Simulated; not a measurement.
Values are calculated unless marked as measured or tabulated.
Lv, 116 electrons, occupied as [Rn] 5f14 6d10 7s2 7p4 (a chosen configuration; the ground configuration is not known). Level of theory: scalar-relativistic Kohn-Sham, HCTH/407, spin-polarised, spherical densities, finite nucleus; open shells are filled with parallel spins first (spin-orbit coupling, left out, can overturn this in heavy ions); Fermi nuclear charge, rms radius 6.12 fm (estimated from 0.836 A^(1/3) + 0.57 fm) (a radial shooting solver on a logarithmic mesh with Libxc functionals).

Radial electron density D(r) = 4 pi r^2 rho(r):

r (bohr)  D(r) (e/bohr)   spin D(r)
0.001843          136.1   -0.000290
0.002538          162.6   -0.000203
0.003496          182.4   0.0000939
0.004853          188.6    0.000837
0.006683          178.1     0.00233
0.009203          159.7     0.00497
0.01267           156.0     0.00874
0.01759           188.4      0.0122
0.02423           235.9      0.0111
0.03337           240.5     0.00266
0.04595           200.7    -0.00371
0.06328           210.2     0.00904
0.08784           246.7      0.0176
0.121             191.6    -0.00137
0.1666            179.0      0.0238
0.2294            181.6      0.0141
0.3185            94.94      0.0236
0.4386            84.44      0.0487
0.604             65.90     0.00344
0.8318            35.63       0.177
1.145             21.52     -0.0531
1.59              10.51       0.208
2.19              4.583       0.895
3.016             1.938       0.812
4.153            0.6326       0.285
5.765            0.1241      0.0324
7.939           0.01071    0.000873
10.93         0.0002595  -0.0000529

D(r) has 5 maxima, at r = 0.00463, 0.0291, 0.0858, 0.200, 0.460 bohr, and minima at 0.0113, 0.0522, 0.145, 0.377 bohr, inside which lie 1.76, 10.45, 30.14, 62.72 electrons.

Timing: the run behind this took 0.56 s of wall time on one thread (processor not recorded).
